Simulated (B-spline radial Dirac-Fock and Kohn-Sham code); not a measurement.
## Core-hole lifetimes of Bk²⁺

System: berkelium as Bk²⁺ in the configuration [Rn] 5f9, inside a Watson sphere of charge -2 and radius 2.7 Å (a model of the Madelung potential; inside it an electron's potential energy is raised by 10.7 eV).

Method: independent-particle rates on relativistic LDA orbitals of the hole state (multipoles up to L = 3, Coulomb Auger matrix elements, transition energies from Dirac-Fock). Computed with a B-spline atomic structure program.

Partial widths are in eV. Coster-Kronig decay leaves a hole in the same principal shell; its rates are the weakest part of the model, often 1.5 to 2.5 times too large and more for N holes. Holes without an open Auger channel, or with an unreliable SCF state, are not listed.

```
 hole  radiative  Auger  Coster-Kronig  total  fluorescence yield  lifetime (fs)
   1s        112   2.26              0    114               0.980        0.00575
   2s       3.23   2.32           11.5   17.0               0.190         0.0387
2p1/2       5.52   3.14           2.51   11.2               0.494         0.0589
2p3/2       4.58   4.87              0   9.45               0.485         0.0697
   3s      0.161   1.78           18.2   20.1             0.00797         0.0327
3p1/2      0.171   1.88           13.5   15.6              0.0110         0.0422
3p3/2      0.193   2.73           8.69   11.6              0.0166         0.0567
3d3/2      0.260   3.77          0.385   4.42              0.0589          0.149
3d5/2      0.239   4.06              0   4.30              0.0555          0.153
   4s     0.0103  0.535           14.8   15.3            0.000671         0.0429
4p1/2     0.0125  0.577           11.8   12.4             0.00101         0.0531
4p3/2    0.00858  0.660           8.65   9.32            0.000920         0.0706
4d3/2    0.00591  0.792           6.04   6.84            0.000864         0.0962
4d5/2    0.00455  0.905           5.57   6.48            0.000703          0.102
4f5/2   0.000199  0.585              0  0.585            0.000340           1.12
4f7/2   0.000177  0.660              0  0.660            0.000268          0.998
```
